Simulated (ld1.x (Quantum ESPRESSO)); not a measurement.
PBEsol ultrasoft dataset for As (Z = 33), scalar-relativistic all-electron reference.

Input for ld1.x (Quantum ESPRESSO) 7.5:

```
&input
   title='As', zed=33., rel=1, dft='PBESOL', iswitch=3,
   config='[Ar] 3d10 4s2 4p2',
   nld=3, rlderiv=1.95, eminld=-6.0, emaxld=5.0, deld=0.02
 /
 &inputp
   pseudotype=3, tm=.true., lloc=-1, rcloc=1.80,
   nlcc=.false.,
   which_augfun='PSQ', rmatch_augfun=0.60,
   file_pseudopw='As.UPF', file_wfcaegen='ae.wfc', file_wfcncgen='nc.wfc', file_beta='beta', file_chi='chi', file_wfcusgen='us.wfc'
 /
6
4S  1  0   2.00   0.00  0.95  1.25  0.0
4S  1  0   0.00   0.10  0.95  1.25  0.0
4P  2  1   2.00   0.00  1.50  1.80  0.0
4P  2  1   0.00  -0.20  1.50  1.80  0.0
3D  3  2  10.00   0.00  0.75  1.00  0.0
3D  3  2   0.00  -0.10  0.75  1.00  0.0
 &test
   configts(1)='3d10 4s2 4p2'
 /
```

Command:

```bash
ld1.x < As.in > As.out
```

Output (shortened: banner, matrices, multipoles, cross overlaps and the repeated all-electron block are left out):

```
[... start of the log left out ...]
     Encl =  -10870.819290 Ry,   -5435.409645 Ha, -147905.031255 eV
     Eh   =    1912.176119 Ry,     956.088060 Ha,   26016.481477 eV
     Exc  =    -163.445797 Ry,     -81.722898 Ha,   -2223.793355 eV

     normalization and overlap integrals

     s(1S/1S) =  1.000000  <r> =   0.0455  <r2> =    0.0028  r(max) =   0.0299
     s(2S/2S) =  1.000000  <r> =   0.2029  <r2> =    0.0485  r(max) =   0.1701
     s(2P/2P) =  1.000000  <r> =   0.1773  <r2> =    0.0385  r(max) =   0.1358
     s(3S/3S) =  1.000000  <r> =   0.5987  <r2> =    0.4132  r(max) =   0.5239
     s(3P/3P) =  1.000000  <r> =   0.6175  <r2> =    0.4482  r(max) =   0.5239
     s(3D/3D) =  1.000000  <r> =   0.6775  <r2> =    0.5802  r(max) =   0.4740
     s(4S/4S) =  1.000000  <r> =   1.8738  <r2> =    4.0150  r(max) =   1.5936
     s(4P/4P) =  1.000000  <r> =   2.3054  <r2> =    6.1591  r(max) =   1.8984

     ------------------------ End of All-electron run ------------------------

     --------------------- Generating US pseudopotential ---------------------

      Generating local potential from pseudized AE potential:
      Matching radius rcloc =   1.8000

      Local pseudo, rcloc= 1.783 Estimated cut-off energy=     7.43 Ry
      Wfc-us  4S rcutus= 1.257  Estimated cut-off energy=    75.25 Ry
      Wfc-us  4S rcutus= 1.257  Estimated cut-off energy=    27.17 Ry
      Wfc-us  4P rcutus= 1.783  Estimated cut-off energy=    23.23 Ry
      Wfc-us  4P rcutus= 1.783  Estimated cut-off energy=    24.46 Ry
      Wfc-us  3D rcutus= 1.003  Estimated cut-off energy=   116.47 Ry
      Wfc-us  3D rcutus= 1.003  Estimated cut-off energy=   185.88 Ry

 %%%%%%%%%%%%%%%%%%%%%%%%%%%%%%%%%%%%%%%%%%%%%%%%%%%%%%%%%%%%%%%%%%%%%%%%%%%%%%
     Error in routine find_q (1):
     problem finding q
 %%%%%%%%%%%%%%%%%%%%%%%%%%%%%%%%%%%%%%%%%%%%%%%%%%%%%%%%%%%%%%%%%%%%%%%%%%%%%%

     stopping ...
```

The run stopped because no Bessel wave vectors were found that match the logarithmic derivative at the chosen radius.

The run took about 0.18 s on one core of a shared server CPU.
